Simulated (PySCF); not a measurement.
In(py)Me3, C8H14InN.
Bonds: In1–N2, In1–C13, In1–C17, In1–C21, N2–C3, N2–C7, C3–C4, C4–C5, C5–C6, C6–C7. Hydrogens: H8 on C3; H9 on C4; H10 on C5; H11 on C6; H12 on C7; H14, H15, H16 on C13; H18, H19, H20 on C17; H22, H23, H24 on C21.

Computed, not measured: PBE0-D3(BJ)/def2-SVP geometry optimisation, gas phase, def2 core potentials past Kr (PySCF).

Problem. How far are the bound atoms from In1?

Solution. 4 atoms: C17 2.184 Å, C21 2.188 Å, C13 2.189 Å, N2 2.417 Å. The nearest atom not counted as bound is H14, at 2.77 Å (others tie with it).

Problem. List the angles at In1.

Solution. 
```csv
angle,degrees,distance of the outer atoms (Å)
C13–In1–C21,119.5,3.78
C13–In1–C17,118.7,3.76
C17–In1–C21,118.4,3.76
N2–In1–C17,97.3,3.46
N2–In1–C21,95.7,3.42
N2–In1–C13,95.5,3.41
```

Problem. Describe the arrangement about In1 in numbers.

Solution. Angles from 95.5° to 119.5°; τ4 = (360° − α − β)/141° = 0.86 with α and β the two widest (0 for a square, 1 for a tetrahedron).

Problem. What are the other bond lengths?

Solution. N2–C3, N2–C7 1.334 Å; C3–C4, C6–C7 1.391 Å; C4–C5, C5–C6 1.393 Å. (A selection.)

Problem. Give some angles away from the centre.

Solution. In1–N2–C3 120.4°, C3–N2–C7 119.3°, N2–C3–C4 122.3°, C3–C4–C5 118.6°, C4–C5–C6 118.9°.

Problem. What are the rotational constants (commonest isotopes, rigid rotor)?

Solution. A = 1583, B = 507.9, C = 467.4 MHz: a near-prolate asymmetric top.

Point group: near Cs, missed by 0.12 Å at most; the miss may be what the optimiser left on a soft mode. Charge 0, singlet. No frequency check.

One conformer stands for the species.

Run time: the PBE0-D3(BJ)/def2-SVP geometry optimisation behind this (24 atoms in its input) needed 6.3 min (wall time) on one thread of Intel Xeon Platinum 8581C, with a peak memory of 1.5 GiB. The host was shared with other jobs.
